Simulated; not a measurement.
CHAgOS⁺, that is Ag(CO)(SH) with one electron fewer. Charge 1, multiplicity 2. Geometry B3LYP-D4/def2-TZVP; atoms count from 1.

```xyz
5

Ag   -0.193    0.021   -0.139
C     0.758   -1.765   -0.776
O     1.259   -2.704   -1.108
S    -1.339    2.037    0.521
H    -0.484    2.411    1.502
```

In the def2 sets Ag takes a core potential; there is no spin–orbit coupling.

(1) Estimate the Mulliken populations from the PBE0/def2-TZVP orbitals of the program.

(2) Where does the spin sit?

(3) And the Mayer bond orders between heavy atoms (over 0.3)?

Results:

(1) 
| atom | charge (e) | spin (α − β) | d electrons |
| --- | --- | --- | --- |
| Ag1 | 0.40 | 0.01 | 9.80 |
| C2 | 0.13 | 0.00 | – |
| O3 | 0.13 | 0.00 | – |
| S4 | 0.11 | 1.02 | – |
| H5 | 0.24 | -0.03 | – |
Mulliken values depend strongly on the basis.

(2) Summed by element: Ag 0.01, C 0.00, O 0.00, S 1.02, H -0.03, of 1 unpaired in all. Largest on single atoms: S4 1.02, H5 -0.03, Ag1 0.01.

(3) Ag1–C2 0.63 (2.12 Å); Ag1–S4 0.75 (2.41 Å); C2–O3 2.53 (1.11 Å).
